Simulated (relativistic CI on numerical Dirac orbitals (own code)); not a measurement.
## One change at a time: Cf¹⁷⁺

Base calculation: Dirac-Coulomb-Breit CI, separate exchange-only KLI orbitals for each configuration, a model potential for QED, unscaled Slater integrals.

Configuration list (outside the closed core [Xe] 4f14): 5d10 5f 6s2, 5d10 6s2 6p, 5d10 5f3, 5d10 5f 6s 6p, 5d10 5f2 6s, 5d10 6s 6p2, 5d10 5f2 6p, 5d10 5f 6s 6d, 5d10 6s2 5g, 5d10 6s2 6d, 5d9 5f2 6s2, 5d10 5f 6s 6f, 5d10 5f2 6d, 5d10 5f 6p2, 5d10 6p3, 5d10 5g 6p2, 5d10 6p2 6d, 5d10 6s 6p 6d, 5d10 6p 6d2, 5d10 5f 6d2, 5d10 5g 6d2, 5d10 6d3. Double excitations out of closed p, d and f shells are left out; levels of such configurations are missing from the list, as are those of other unlisted configurations, and high levels can miss mixing partners. Some configurations lack a partner that the ground configuration has and come out too high, among them 5d9 5f2 6s2.

The lowest level and the first level of each name with at least 55 % of one term (blank where a level has no safe partner in the second run):

| Level | Base (cm⁻¹) | Shift (cm⁻¹) |
| --- | --- | --- |
| 5d10 5f 6s2 2F°_5/2 | 0 | 0 |
| 5d10 6s2 6p 2P°_1/2 | 17989 | -120 |
| 5d10 5f 6s2 2F°_7/2 | 20154 | -53 |
| 5d10 5f2 6s 4H_7/2 | 193775 | -6331 |
| 5d10 5f2 6s 4H_9/2 | 199845 | -6190 |
| 5d10 5f2 6s 4F_3/2 | 202196 | -3605 |
| 5d10 5f2 6s 4H_11/2 | 213798 | -6544 |
| 5d10 5f2 6s 4H_13/2 | 226095 | -6520 |
| 5d10 5f2 6s 2H_9/2 | 226757 | -5926 |
| 5d10 5f2 6s 4P_1/2 | 232239 | -967 |
| 5d10 6s2 6p 2P°_3/2 | 239369 | +2574 |
| 5d10 5f2 6s 4P_3/2 | 242229 | -6250 |
| 5d10 5f2 6s 2H_11/2 | 242378 | -6211 |
| 5d10 5f2 6s 2F_7/2 | 253696 | -6039 |
| 5d10 5f2 6s 2I_13/2 | 253723 | -6193 |
| 5d10 5f2 6s 2I_11/2 | 256534 | -6150 |
| 5d10 5f2 6s 2P_3/2 | 275187 | -5804 |
| 5d10 5f2 6s 2S_1/2 | 308710 |  |
| 5d10 5f3 4I°_9/2 | 404977 | -5851 |
| 5d10 5f3 4I°_11/2 | 420372 | -6467 |
| 5d10 5f3 4I°_13/2 | 432156 | -6523 |
| 5d10 5f 6s 6p 4D_3/2 | 433233 | -5371 |

At this charge transitions that keep the count of f electrons are usually good to a few per cent. Terms inside the open d or f shell come out 10 to 20 % too wide with unscaled integrals. Levels that differ in their count of f electrons can be misplaced by several ten thousand cm⁻¹, since the correlation energy of f electrons is missing or only estimated; rates across such gaps can be off by orders of magnitude.

(1) One thing was changed in a second run, which moved the levels as shown. Which?
A. P86 correlation estimate
B. Breit term removed
C. configuration mixing switched off
D. QED terms removed

## Answers

(1) C. Configuration mixing switched off. Without mixing, levels that were pushed by configurations of the same parity and J return to their single-configuration places.

LS names give the leading component of a level, which can be under half, so a name can repeat, a term be missing and a line seem to break the LS rules.

Of two timed runs behind this, the shorter took 3.6 s of wall time and the longer 3.7 s, on one thread of Arm Neoverse N1. The hosts were shared with other jobs.
